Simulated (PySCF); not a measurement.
2-(furan-2-yl)-1,3,4-oxadiazole (C6H4N2O2), SMILES c1ccc(-c2nnco2)o1. Atoms are numbered in the order given.

```xyz
14

C     -0.6571    -2.8345     0.0000
C      0.7040    -2.7168     0.0000
O      1.0690    -1.4247     0.0000
C     -0.0593    -0.6877     0.0000
C      0.0746     0.7447     0.0000
N      1.1463     1.4760     0.0000
N      0.7196     2.7804     0.0000
C     -0.5667     2.7462     0.0000
O     -1.0532     1.4897     0.0000
C     -1.1623    -1.5034     0.0000
H     -1.2288    -3.7595     0.0000
H      1.5140    -3.4413     0.0000
H     -1.2713     3.5742     0.0000
H     -2.2001    -1.1794     0.0000
```

Coordinates come from a PBE0-D3(BJ)/def2-SVP optimisation. One conformer was computed; it need not be the lowest.

Two levels are set side by side: PBE/pcSseg-1 (PySCF) and KT2/pcSseg-1 (PySCF). GIAO shifts against H2O (¹⁷O), NH3 (¹⁵N), TMS (¹H), TMS (¹³C) at the same level; non-relativistic, no solvent, atoms listed together averaged. Differences are taken from unrounded values.

| quantity | KT2 |
|---|---|
| δ(¹³C) of C1 (ppm) | 110.2 |
| δ(¹³C) of C2 (ppm) | 141.6 |
| δ(¹⁷O) of O3 (ppm) | 288.9 |
| δ(¹³C) of C4 (ppm) | 138.0 |
| δ(¹³C) of C5 (ppm) | 152.5 |
| δ(¹⁵N) of N6 (ppm) | 321.7 |
| δ(¹⁵N) of N7 (ppm) | 336.9 |
| δ(¹³C) of C8 (ppm) | 145.1 |
| δ(¹⁷O) of O9 (ppm) | 302.8 |
| δ(¹³C) of C10 (ppm) | 110.2 |
| δ(¹H) of H11 (ppm) | 6.85 |
| δ(¹H) of H12 (ppm) | 7.82 |
| δ(¹H) of H13 (ppm) | 8.23 |
| δ(¹H) of H14 (ppm) | 7.31 |

Q: What does PBE give, and how far is it from KT2? (Estimate from the structure and the level; the computed values follow.)

A: 
```tsv
quantity	PBE	PBE minus KT2
δ(¹³C) of C1 (ppm)	117.8	7.6
δ(¹³C) of C2 (ppm)	148.4	6.8
δ(¹⁷O) of O3 (ppm)	306.8	17.9
δ(¹³C) of C4 (ppm)	145.0	7.0
δ(¹³C) of C5 (ppm)	160.2	7.6
δ(¹⁵N) of N6 (ppm)	344.3	22.6
δ(¹⁵N) of N7 (ppm)	359.4	22.5
δ(¹³C) of C8 (ppm)	152.5	7.4
δ(¹⁷O) of O9 (ppm)	321.2	18.4
δ(¹³C) of C10 (ppm)	117.8	7.6
δ(¹H) of H11 (ppm)	6.92	0.07
δ(¹H) of H12 (ppm)	7.79	-0.03
δ(¹H) of H13 (ppm)	8.21	-0.02
δ(¹H) of H14 (ppm)	7.37	0.06
```

Rough cost on one machine, each run with all the roots and properties that it gave: KT2 against PBE within a factor of 2.
